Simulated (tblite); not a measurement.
Parent: `[CH3:1][SiH2:2][C@@H:3]([F:4])[Cl:5]` with C1–Si2–C3–F4 -59°, C2H6ClFSi.

Computed geometry: GFN2-xTB, gas phase. One conformer each, not checked by frequencies here.

| coordinate of the parent | value |
| --- | --- |
| C1–Si2 | 1.890 Å |
| Si2–C3 | 1.937 Å |
| C3–F4 | 1.367 Å |
| C3–Cl5 | 1.785 Å |
| C1–Si2–C3 | 106.9° |
| Si2–C3–F4 | 110.7° |
| Si2–C3–Cl5 | 109.7° |
| F4–C3–Cl5 | 108.0° |

Task: How does the shared frame change in `[F:1][CH2:2][SiH2:3][C@H:4]([F:5])[Cl:6]` with F1–C2–Si3–C4 61°, C2–Si3–C4–F5 -173°, C2H5ClF2Si? Atoms pair as C1 = C2, Si2 = Si3, C3 = C4, F4 = F5, Cl5 = Cl6 (parent first).

Result: 
```tsv
parent	relative	value in the relative	change
C1–Si2	C2–Si3	1.916 Å	+0.026
Si2–C3	Si3–C4	1.932 Å	-0.005
C3–F4	C4–F5	1.365 Å	-0.002
C3–Cl5	C4–Cl6	1.789 Å	+0.004
C1–Si2–C3	C2–Si3–C4	104.5°	-2.4
Si2–C3–F4	Si3–C4–F5	111.2°	+0.5
Si2–C3–Cl5	Si3–C4–Cl6	108.0°	-1.7
F4–C3–Cl5	F5–C4–Cl6	108.1°	+0.1
```

Of the parent's bonds, C1–Si2 changes most (+0.026 Å). Bonds of the relative outside the shared frame: F1–C2 1.382 Å. Point group C1 → C1.

Task: How does the shared frame change in `[F:1][C@H:2]([Cl:3])[SiH2:4][CH2:5][CH:6]1[CH2:7][CH2:8]1` with F1–C2–Si4–C5 63°, C2–Si4–C5–C6 -172°, Si4–C5–C6–C7 -83°, C5H10ClFSi? Atoms pair as C1 = C5, Si2 = Si4, C3 = C2, F4 = F1, Cl5 = Cl3 (parent first).

Result: 
```tsv
parent	relative	value in the relative	change
C1–Si2	C5–Si4	1.897 Å	+0.007
Si2–C3	Si4–C2	1.934 Å	-0.003
C3–F4	C2–F1	1.366 Å	-0.001
C3–Cl5	C2–Cl3	1.783 Å	-0.002
C1–Si2–C3	C5–Si4–C2	107.4°	+0.5
Si2–C3–F4	Si4–C2–F1	110.8°	+0.1
Si2–C3–Cl5	Si4–C2–Cl3	109.7°	0.0
F4–C3–Cl5	F1–C2–Cl3	108.0°	0.0
```

Of the parent's bonds, C1–Si2 changes most (+0.007 Å). Bonds of the relative outside the shared frame: C5–C6 1.511, C6–C7 1.497, C7–C8 1.500, C6–C8 1.499 Å. Point group C1 → C1.

Task: How does the shared frame change in `[F:1][C@H:2]([Cl:3])[SiH2:4][CH2:5][CH2:6][Cl:7]` with F1–C2–Si4–C5 -173°, C2–Si4–C5–C6 -160°, Si4–C5–C6–Cl7 -48°, C3H7Cl2FSi? Atoms pair as C1 = C5, Si2 = Si4, C3 = C2, F4 = F1, Cl5 = Cl3 (parent first).

Result: 
```json
{"parent": "C1–Si2", "relative": "C5–Si4", "value in the relative": "1.906 Å", "change": "+0.016"}
{"parent": "Si2–C3", "relative": "Si4–C2", "value in the relative": "1.934 Å", "change": "-0.003"}
{"parent": "C3–F4", "relative": "C2–F1", "value in the relative": "1.364 Å", "change": "-0.003"}
{"parent": "C3–Cl5", "relative": "C2–Cl3", "value in the relative": "1.786 Å", "change": "+0.001"}
{"parent": "C1–Si2–C3", "relative": "C5–Si4–C2", "value in the relative": "105.2°", "change": "-1.7"}
{"parent": "Si2–C3–F4", "relative": "Si4–C2–F1", "value in the relative": "110.6°", "change": "-0.1"}
{"parent": "Si2–C3–Cl5", "relative": "Si4–C2–Cl3", "value in the relative": "108.5°", "change": "-1.2"}
{"parent": "F4–C3–Cl5", "relative": "F1–C2–Cl3", "value in the relative": "108.0°", "change": "0.0"}
```

Of the parent's bonds, C1–Si2 changes most (+0.016 Å). Bonds of the relative outside the shared frame: C5–C6 1.515, C6–Cl7 1.782 Å. Point group C1 → C1.

Task: How does the shared frame change in `[F:1][C@H:2]([Cl:3])[SiH2:4][CH2:5][CH:6]1[CH2:7][CH2:8][CH2:9]1` with F1–C2–Si4–C5 69°, C2–Si4–C5–C6 -57°, Si4–C5–C6–C7 -171°, C5–C6–C7–C8 132°, C6–C7–C8–C9 -12°, C7–C8–C9–C6 12°, C5–C6–C9–C8 -132°, C6H12ClFSi? Atoms pair as C1 = C5, Si2 = Si4, C3 = C2, F4 = F1, Cl5 = Cl3 (parent first).

Result: 
```tsv
parent	relative	value in the relative	change
C1–Si2	C5–Si4	1.898 Å	+0.008
Si2–C3	Si4–C2	1.937 Å	0.000
C3–F4	C2–F1	1.366 Å	-0.001
C3–Cl5	C2–Cl3	1.785 Å	0.000
C1–Si2–C3	C5–Si4–C2	108.4°	+1.5
Si2–C3–F4	Si4–C2–F1	111.3°	+0.6
Si2–C3–Cl5	Si4–C2–Cl3	109.6°	-0.1
F4–C3–Cl5	F1–C2–Cl3	108.1°	+0.1
```

Of the parent's bonds, C1–Si2 changes most (+0.008 Å). Bonds of the relative outside the shared frame: C5–C6 1.524, C6–C7 1.541, C7–C8 1.536, C8–C9 1.536, C6–C9 1.538 Å. Point group C1 → C1.

Task: How does the shared frame change in `[F:1][C@@H:2]([Cl:3])[SiH2:4][CH2:5][Cl:6]` with F1–C2–Si4–C5 176°, C2–Si4–C5–Cl6 -63°, C2H5Cl2FSi? Atoms pair as C1 = C5, Si2 = Si4, C3 = C2, F4 = F1, Cl5 = Cl3 (parent first).

Result: 
```json
{"parent": "C1–Si2", "relative": "C5–Si4", "value in the relative": "1.908 Å", "change": "+0.018"}
{"parent": "Si2–C3", "relative": "Si4–C2", "value in the relative": "1.931 Å", "change": "-0.006"}
{"parent": "C3–F4", "relative": "C2–F1", "value in the relative": "1.365 Å", "change": "-0.002"}
{"parent": "C3–Cl5", "relative": "C2–Cl3", "value in the relative": "1.787 Å", "change": "+0.002"}
{"parent": "C1–Si2–C3", "relative": "C5–Si4–C2", "value in the relative": "105.3°", "change": "-1.6"}
{"parent": "Si2–C3–F4", "relative": "Si4–C2–F1", "value in the relative": "110.8°", "change": "+0.1"}
{"parent": "Si2–C3–Cl5", "relative": "Si4–C2–Cl3", "value in the relative": "108.2°", "change": "-1.5"}
{"parent": "F4–C3–Cl5", "relative": "F1–C2–Cl3", "value in the relative": "108.0°", "change": "0.0"}
```

Of the parent's bonds, C1–Si2 changes most (+0.018 Å). Bonds of the relative outside the shared frame: C5–Cl6 1.788 Å. Point group C1 → C1.

Cost: 6 timed runs behind this (GFN2-xTB geometry optimisation; inputs of 11 to 21 atoms) needed 0.33 to 1.2 s of wall time each (median 0.73 s), on one thread of various Arm Neoverse processors. The hosts were shared, so the times are rough.
